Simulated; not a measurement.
Lr LXXIX, 25 electrons, occupied as [Ar] 3d7.

Calculated with a radial shooting solver on a logarithmic mesh with Libxc functionals: Dirac Kohn-Sham, PBE, spin-unpolarised, spherical densities, finite nucleus; open shells fill j = l - 1/2 first; Fermi nuclear charge, rms radius 5.95 fm (estimated from 0.836 A^(1/3) + 0.57 fm).

Energy parts (eV):
total: -843582.22
kinetic: 1156280.94
electron-nucleus: -2089906.76
Hartree: 99685.40
exchange-correlation: -9641.80

Orbitals (lengths in bohr, moments of r in powers of bohr; r(max) is where P^2 peaks):
| orbital | occ. | eigenvalue (eV) | <1/r> | <r^4> | r(max) | <r^2> | small-component weight |
|---|---|---|---|---|---|---|---|
| 1s1/2 | 2 | -159475.8 | 152.6 | 1.046e-07 | 0.006495 | 0.0001870 | 1.67e-01 |
| 2s1/2 | 2 | -36004.74 | 39.88 | 0.00001307 | 0.04038 | 0.002679 | 4.05e-02 |
| 2p1/2 | 2 | -35152.94 | 40.01 | 7.119e-06 | 0.02765 | 0.001784 | 4.08e-02 |
| 2p3/2 | 4 | -28265.16 | 26.13 | 0.00001667 | 0.03807 | 0.002914 | 3.28e-02 |
| 3s1/2 | 2 | -13418.79 | 14.75 | 0.0004149 | 0.1132 | 0.01658 | 1.50e-02 |
| 3p1/2 | 2 | -13049.75 | 14.69 | 0.0003371 | 0.1036 | 0.01457 | 1.49e-02 |
| 3p3/2 | 4 | -11295.36 | 10.97 | 0.0005965 | 0.1229 | 0.01970 | 1.27e-02 |
| 3d3/2 | 4 | -10765.15 | 10.82 | 0.0003494 | 0.09295 | 0.01432 | 1.25e-02 |
| 3d5/2 | 3 | -10424.07 | 10.17 | 0.0004071 | 0.09784 | 0.01562 | 1.19e-02 |

The highest occupied level is 3d5/2 at -10424.1 eV. The electron density at the nucleus is 1.555e+07 e/bohr^3.

The calculation behind this took 0.07 s on one thread (processor not recorded).
